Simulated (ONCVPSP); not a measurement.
LDA (Perdew-Zunger) ONCV dataset for actinium (Ac), scalar-relativistic all-electron reference.

ONCVPSP 4.0.1 input, shortened (lines: element, Z, core and valence counts, functional; n l f; lmax; l rc ep ncon nbas qcut; lloc lpopt rc5 dvloc0; l nproj debl; icmod fcfact rcfact), LDA (Perdew-Zunger), scalar-relativistic:

```
  Ac 89.00   12    5        3      upf
    1    0    2.00
    2    0    2.00
    2    1    6.00
    3    0    2.00
    3    1    6.00
    3    2   10.00
    4    0    2.00
    4    1    6.00
    4    2   10.00
    4    3   14.00
    5    0    2.00
    5    1    6.00
    5    2   10.00
    6    0    2.00
    6    1    6.00
    6    2    1.50
    7    0    1.50
    3
    0    2.65    0.00    3    7    5.80
    1    2.30    0.00    4    8    4.10
    2    1.35    0.00    4    8   13.60
    3    2.75    0.06    4    7    4.60
    4    4    0.95    3.00
    0    2    3.20
    1    2    2.20
    2    3    1.00
    3    3    2.40
    1    0.60    0.00
```

Calculated quality:

```json
{"Cutoffs needed": "39 Ha and 45 Ha (the cutoffs (Ha) at which the residual kinetic energy of the hardest occupied pseudo-wave falls to 1 and 0.1 mHa per electron)", "Ghost test": "ghosts flagged at negative energy: s at -209.9 eV, p at -23.1 eV; GHOST(+) flagged for f at 531.5 eV; a true bound ghost makes a file unfit for plane-wave use", "Largest excitation error": "-2.9 meV (all-electron minus pseudo) for 5d10 6s2 6p6 6d1 7s0, out of 4 test configurations", "rms error of d²Exc/dni dnj": "3.46 mHa without and 0.76 mHa with the model core"}
```

Generation and tests took about 8.9 s on one core of a shared server CPU.
